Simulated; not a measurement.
Consider the redistribution: `O[Si](O)(F)CF` + `C=C[SiH2][S][AlH2]` → `C=C[SiH2][Si](O)(O)F` + `FC[S][AlH2]`.

Computed with an electronic-structure code on PBE0-D4/def2-TZVP structures; ΔE is electronic, products minus reactants. CCSD(T)/CBS is the MP2 limit (def2-TZVPP, def2-QZVPP) plus CCSD(T) − MP2 in def2-TZVPP, frozen cores. Functionals use def2-TZVPP. Each species was taken in one conformer, which may not be the lowest. Close contacts that the SMILES don't draw, and that count in the energies: Al···F 2.00 Å in `FC[S][AlH2]`.

Question: Is it downhill or uphill in electronic energy at CCSD(T)/CBS, and by how much? (Best estimate.)

Answer: Computed: Uphill: ΔE = +25.6 kcal/mol.

Question: What do these levels give: PBE-D4, r2SCAN-D4, PBE0-D4, ωB97X-V, ωB97M-V, MP2/def2-TZVPP, SCS-MP2/def2-TZVPP, HF/def2-QZVPP, MP2/def2-QZVPP, SCS-MP2/def2-QZVPP, MP2/CBS(def2), CCSD/CBS(def2)? (An estimate is asked.)

Answer: The calculation gave: PBE-D4 22.8, r2SCAN-D4 24.9, PBE0-D4 24.9, ωB97X-V 24.2, ωB97M-V 25.8, MP2/def2-TZVPP 27.2, SCS-MP2/def2-TZVPP 26.5, HF/def2-QZVPP 29.3, MP2/def2-QZVPP 27.4, SCS-MP2/def2-QZVPP 26.7, MP2/CBS(def2) 27.6, CCSD/CBS(def2) 26.4 kcal/mol.

Largest T1 diagnostic among the species: 0.013.

In def2-TZVPP, CCSD(T) changes the Hartree–Fock value by −4.4 kcal/mol (the triples alone add −0.8 kcal/mol) and MP2 changes it by −2.3 kcal/mol. From PBE to PBE0 (25 % exact exchange), in def2-TZVPP and without D4, ΔE moves by +2.2 kcal/mol.

Wall times of runs on species here (8 to 14 atoms): PBE-D4/def2-TZVPP single point (4 runs), 1.1 to 6.5 s each on 2 to 4 threads, plus one NVIDIA H100 GPU for one of the runs; CCSD(T)/def2-TZVPP single point (4 runs), 19 s to 5.5 min each on 2 to 4 threads, plus one NVIDIA H100 GPU for one of the runs. They ran on various AMD EPYC and Arm Neoverse processors. The hosts and some GPUs were shared with other jobs. The program was a development build.
